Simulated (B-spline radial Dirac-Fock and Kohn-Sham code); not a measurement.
**How the binding energies of Fe³⁺ add up**

System: the Fe³⁺ ion in the configuration [Ar] 3d5, inside a Watson sphere of charge -3 and radius 2.7 Å (a model of the Madelung potential; inside it an electron's potential energy is raised by 16.0 eV); nuclear rms radius 3.7377 fm (A = 56).

Method: multi-electron Dirac-Fock with separately optimised hole states, Breit and Lamb-shift corrections added in first order. Computed with a radial B-spline solver. Electron correlation is not included. Energies are counted from the vacuum level.

All terms are in eV, carry their sign (relaxation lowers the binding energy) and add up to the binding energy; ⟨r⟩ is the mean radius of the orbital in the initial state.

```
  subshell  −ε (Koopmans)  relaxation  Breit    QED  binding energy  ⟨r⟩ (bohr)
    K (1s)         7201.4      -39.39  -7.76  -3.60          7150.6       0.058
   L1 (2s)          906.2      -16.49  -0.51  -0.36           888.9       0.265
L2 (2p1/2)          780.3      -18.11  -0.88   0.05           761.4       0.233
L3 (2p3/2)          767.7      -17.90  -0.56   0.02           749.2       0.236
   M1 (3s)          137.3       -3.32  -0.05  -0.05           133.9       0.804
M2 (3p1/2)          97.48       -3.10  -0.09   0.01           94.30       0.841
M3 (3p3/2)          95.80       -3.02  -0.05   0.00           92.73       0.849
 M4,5 (3d)          37.43       -2.40   0.01   0.00           35.04       0.979
```

For the deepest level, K (1s), the Breit terms make up -0.109 % of the binding energy, QED -0.050 % and orbital relaxation -0.551 %.

Spin-orbit splittings: 2p 12.18 eV, 3p 1.56 eV.
